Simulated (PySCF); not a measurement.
**Removal energies of Md⁹¹⁺ from EOM-IP-GCCSD**

Reference: closed-shell Md⁹¹⁺, [Ne]; one electron is removed. Calculated with PySCF 2.14, two-component X2C-1e with screened spin-orbit coupling, an even-tempered Gaussian basis (16 s from 23 bohr⁻², ratio 2.6; 14 p from 30 bohr⁻², ratio 2.6; 6 d from 31 bohr⁻², ratio 2.8; 3 f from 630 bohr⁻², ratio 2.8); frozen 1s2; the 48 highest virtual spinors dropped; of the others 52 kept and the rest restored at second order. No Breit or QED terms. Binding energies in eV.

```json
{"level": "2s1/2", "Koopmans": "38191.6", "second order": "38187.0", "EOM-CCSD": "38187.1"}
{"level": "2p1/2", "Koopmans": "37388.6", "second order": "37384.2", "EOM-CCSD": "37384.3"}
{"level": "2p3/2", "Koopmans": "31060.1", "second order": "31058.4", "EOM-CCSD": "31058.4"}
```

For comparison, the ionisation energy of Md⁹¹⁺ is 31000 ± 300 eV (theoretical estimate listed by NIST; NIST Atomic Spectra Database, ionization energies).
